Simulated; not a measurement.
## Nudged elastic band run: CH4ClNOSi

Input:

```yaml
crystal:
  periodic: [false, false, false]
  atoms:
    - { symbol: "N", position_ang: [0.881317, 0.916425, -1.159571] }
    - { symbol: Si, position_ang: [0.108272, -0.347556, -0.262931] }
    - { symbol: Cl, position_ang: [0.80855, -2.170009, -1.03635] }
    - { symbol: C, position_ang: [-0.558198, -0.252162, 1.435042] }
    - { symbol: O, position_ang: [-1.523869, -0.22813, 0.204781] }
    - { symbol: H, position_ang: [0.401845, 1.822688, -1.2019] }
    - { symbol: H, position_ang: [1.288471, 0.675449, -2.068417] }
    - { symbol: H, position_ang: [-0.610067, 0.689629, 2.013169] }
    - { symbol: H, position_ang: [-0.707921, -1.152534, 2.059277] }
basis:
  gaussian: { orbitals: cc-pVDZ }
hamiltonian:
  xc: blyp
neb:
  order_check: false
  images: 5
  f_tol: 0.05
  max_iterations: 60
  spring: 20.0
  final_atoms:
    - { symbol: "N", position_ang: [0.70333928, 0.9097178, -1.0796959] }
    - { symbol: Si, position_ang: [0.24609369, -0.40781626, -0.06073122] }
    - { symbol: Cl, position_ang: [0.31750596, -2.13781564, -1.28861567] }
    - { symbol: C, position_ang: [0.04925328, -0.08413449, 1.7170774] }
    - { symbol: O, position_ang: [-1.4731775, -0.3633586, 0.54248743] }
    - { symbol: H, position_ang: [1.1121056, 1.74822435, -0.65760574] }
    - { symbol: H, position_ang: [1.01040943, 0.76080442, -2.04273978] }
    - { symbol: H, position_ang: [-1.8272104, 0.55275494, 0.54068399] }
    - { symbol: H, position_ang: [-0.04991934, -1.02457652, 2.31223949] }
  initial_path:
    images:
      - { positions_ang: [[0.881317, 0.916425, -1.159571], [0.108272, -0.347556, -0.262931], [0.80855, -2.170009, -1.03635], [-0.558198, -0.252162, 1.435042], [-1.523869, -0.22813, 0.204781], [0.401845, 1.822688, -1.2019], [1.288471, 0.675449, -2.068417], [-0.610067, 0.689629, 2.013169], [-0.707921, -1.152534, 2.059277]] }
      - { positions_ang: [[0.92294104, 0.91354344, -1.09478193], [0.24762138, -0.36446955, -0.19914748], [0.65804719, -2.14247207, -1.08107682], [-0.47272038, -0.24760536, 1.45134472], [-1.36785585, -0.1685873, 0.22009052], [0.3171501, 1.74337447, -1.12227881], [1.22108124, 0.67291672, -2.02501436], [-0.78077635, 0.69534181, 1.76505146], [-0.65708837, -1.14824217, 2.0689127]] }
      - { positions_ang: [[0.96456508, 0.91066188, -1.02999286], [0.38697076, -0.38138309, -0.13536395], [0.50754439, -2.11493514, -1.12580364], [-0.38724275, -0.24304873, 1.46764744], [-1.2118427, -0.1090446, 0.23540003], [0.23245519, 1.66406094, -1.04265762], [1.15369148, 0.67038444, -1.98161172], [-0.9514857, 0.70105462, 1.51693391], [-0.60625575, -1.14395033, 2.0785484]] }
      - { positions_ang: [[1.00618913, 0.90778032, -0.96520379], [0.52632014, -0.39829664, -0.07158043], [0.35704158, -2.08739821, -1.17053046], [-0.30176513, -0.23849209, 1.48395016], [-1.05582955, -0.04950189, 0.25070955], [0.14776029, 1.58474742, -0.96303643], [1.08630172, 0.66785216, -1.93820907], [-1.12219506, 0.70676743, 1.26881637], [-0.55542312, -1.1396585, 2.08818411]] }
      - { positions_ang: [[0.90523918, 0.90842615, -1.00336783], [0.43291132, -0.40146984, -0.06796403], [0.34386304, -2.10420402, -1.2098922], [-0.18475899, -0.18703955, 1.56165924], [-1.19494553, -0.1541208, 0.34796884], [0.46920873, 1.63923973, -0.8612262], [1.06100429, 0.69883625, -1.97305264], [-1.35720017, 0.65542994, 1.02610558], [-0.38692186, -1.10129784, 2.16286924]] }
      - { positions_ang: [[0.80428923, 0.90907197, -1.04153187], [0.3395025, -0.40464305, -0.06434762], [0.3306845, -2.12100983, -1.24925393], [-0.06775286, -0.13558702, 1.63936832], [-1.33406152, -0.2587397, 0.44522813], [0.79065716, 1.69373204, -0.75941597], [1.03570686, 0.72982033, -2.00789621], [-1.59220529, 0.60409244, 0.78339478], [-0.2184206, -1.06293718, 2.23755437]] }
      - { positions_ang: [[0.70333928, 0.9097178, -1.0796959], [0.24609369, -0.40781626, -0.06073122], [0.31750596, -2.13781564, -1.28861567], [0.04925328, -0.08413449, 1.7170774], [-1.4731775, -0.3633586, 0.54248743], [1.1121056, 1.74822435, -0.65760574], [1.01040943, 0.76080442, -2.04273978], [-1.8272104, 0.55275494, 0.54068399], [-0.04991934, -1.02457652, 2.31223949]] }
```

Run as:

```bash
$ dft run input.yaml --threads 2 --pin off --max-ram 3072MiB --backend cpu --events-out ev --progress --plain --runs-dir out
```

Output, in part (warnings, iteration lines, the closing report on the highest movable image, with atoms numbered from 0):

```
NEB end point (image 0): max|allowed force component| = 1.802e-2 eV/Å (the criterion of neb.relax_end_points is 1.000e-2)
NEB end point (image 6): max|allowed force component| = 2.238e-2 eV/Å (the criterion of neb.relax_end_points is 1.000e-2)
NEB iter   1: max|band force component| = 1.436e1 eV/Å  barrier→ = 4.5022 eV  barrier← = 2.4179 eV  Δτ_max = 0.1994 Å  (199 SCF iters)
NEB iter   2: max|band force component| = 4.862e0 eV/Å  barrier→ = 3.5861 eV  barrier← = 1.5018 eV  Δτ_max = 0.1979 Å  (174 SCF iters)
NEB iter   3: max|band force component| = 2.411e0 eV/Å  barrier→ = 2.7562 eV  barrier← = 0.6719 eV  Δτ_max = 0.1833 Å  (164 SCF iters)
NEB iter   4: max|band force component| = 8.793e-1 eV/Å  barrier→ = 2.4289 eV  barrier← = 0.3445 eV  Δτ_max = 0.0712 Å  (163 SCF iters)
NEB iter   5: max|band force component| = 4.380e-1 eV/Å  barrier→ = 2.3706 eV  barrier← = 0.2862 eV  CI = image 4  Δτ_max = 0.1801 Å  (153 SCF iters)
NEB iter   6: max|band force component| = 1.149e0 eV/Å  barrier→ = 2.4767 eV  barrier← = 0.3924 eV  CI = image 4  Δτ_max = 0.1003 Å  (160 SCF iters)
NEB iter   7: max|band force component| = 6.644e-1 eV/Å  barrier→ = 2.5000 eV  barrier← = 0.4157 eV  CI = image 4  Δτ_max = 0.1657 Å  (155 SCF iters)
NEB iter   8: max|band force component| = 1.036e0 eV/Å  barrier→ = 2.5505 eV  barrier← = 0.4662 eV  CI = image 4  Δτ_max = 0.0813 Å  (161 SCF iters)
NEB iter   9: max|band force component| = 3.099e-1 eV/Å  barrier→ = 2.5032 eV  barrier← = 0.4189 eV  CI = image 4  Δτ_max = 0.0403 Å  (150 SCF iters)
NEB iter  10: max|band force component| = 1.462e-1 eV/Å  barrier→ = 2.5011 eV  barrier← = 0.4168 eV  CI = image 4  Δτ_max = 0.0278 Å  (156 SCF iters)
NEB iter  11: max|band force component| = 8.853e-2 eV/Å  barrier→ = 2.4986 eV  barrier← = 0.4143 eV  CI = image 4  Δτ_max = 0.0350 Å  (157 SCF iters)
NEB iter  12: max|band force component| = 5.764e-2 eV/Å  barrier→ = 2.4967 eV  barrier← = 0.4123 eV  CI = image 4  Δτ_max = 0.0793 Å  (155 SCF iters)
NEB iter  13: max|band force component| = 7.129e-2 eV/Å  barrier→ = 2.4944 eV  barrier← = 0.4101 eV  CI = image 4  Δτ_max = 0.0234 Å  (152 SCF iters)
NEB iter  14: max|band force component| = 6.888e-2 eV/Å  barrier→ = 2.4943 eV  barrier← = 0.4100 eV  CI = image 4  Δτ_max = 0.0104 Å  (150 SCF iters)
NEB iter  15: max|band force component| = 2.276e-2 eV/Å  barrier→ = 2.4943 eV  barrier← = 0.4099 eV  CI = image 4  Δτ_max = 0.0000 Å  (281 SCF iters)
Total energy: -25036.86870104 eV, -920.0879541642 hartree
Atom 0 at     0.973727     0.851870    -1.086909 Å, force    -0.003942    -0.007979    -0.000858 eV/Å
Atom 1 at     0.124897    -0.333095    -0.161001 Å, force     0.005060     0.007753     0.003321 eV/Å
Atom 2 at     0.430122    -2.172159    -1.119684 Å, force    -0.000828    -0.000405     0.000596 eV/Å
Atom 3 at    -0.157170    -0.108382     1.645086 Å, force     0.008349    -0.003258    -0.002053 eV/Å
Atom 4 at    -1.585975    -0.211870     0.236143 Å, force    -0.004606    -0.002393     0.001319 eV/Å
Atom 5 at     0.875438     1.835586    -0.814583 Å, force    -0.000859     0.004321     0.000199 eV/Å
Atom 6 at     1.038571     0.748920    -2.104075 Å, force     0.002466     0.001431    -0.000296 eV/Å
Atom 7 at    -1.378453     0.413773     1.183397 Å, force    -0.001380     0.001213    -0.002685 eV/Å
Atom 8 at    -0.232758    -1.070842     2.204726 Å, force    -0.004260    -0.000682     0.000458 eV/Å
Dipole moment:     0.223776     0.362027    -0.200732 e Å
```

The run converged. Another band between the same ends (5 images) ends at a top of the same energy, where a vibrational analysis finds 1 clearly imaginary mode. The orbitals stay closed-shell, which can raise the energy where a bond breaks towards radicals; this wasn't checked here.

Final band (atoms are numbered from 1 in the order of the input):

```tsv
image	path coordinate (Å)	energy (eV)	C4–O5 (Å)	C4–H8 (Å)	O5–H8 (Å)
0	0.00	0.00	1.56	1.11	2.22
1	0.51	0.01	1.56	1.11	2.22
2	1.01	0.25	1.61	1.09	2.07
3	1.52	1.41	1.87	1.11	1.69
4	2.02	2.49	2.01	1.41	1.15
5	2.59	2.20	2.05	2.02	0.98
6	3.16	2.08	1.94	2.30	0.98
```

The run took 4 min on 2 threads of Arm Neoverse N1, with other jobs on the host, peak memory 0.15 GiB.
